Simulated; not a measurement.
The numbers below are computed, except where a source is named.
Species: Cn+. Configuration: [Hg] 5f14 6p(1/2: 2, 3/2: 3) 6d10 7s2 (not the ground configuration). Level of theory: Dirac Kohn-Sham, PBE, spin-unpolarised, spherical densities, finite nucleus; Fermi nuclear charge, rms radius 6.07 fm (estimated from 0.836 A^(1/3) + 0.57 fm) (a radial shooting solver on a logarithmic mesh with Libxc functionals).

X-ray form factor f0, the Fourier transform of the density (f0(0) = 111):

sin(theta)/lambda (1/angstrom)  f0 (electrons)
0.05                                   109.739
0.1                                    106.290
0.15                                   101.445
0.2                                     96.033
0.25                                    90.640
0.3                                     85.559
0.4                                     76.604
0.5                                     69.060
0.6                                     62.608
0.8                                     52.282
1                                       44.684
1.25                                    37.868
1.5                                     32.810
2                                       25.023

Run time: the calculation behind this took 0.19 s of wall time on one thread (processor not recorded).
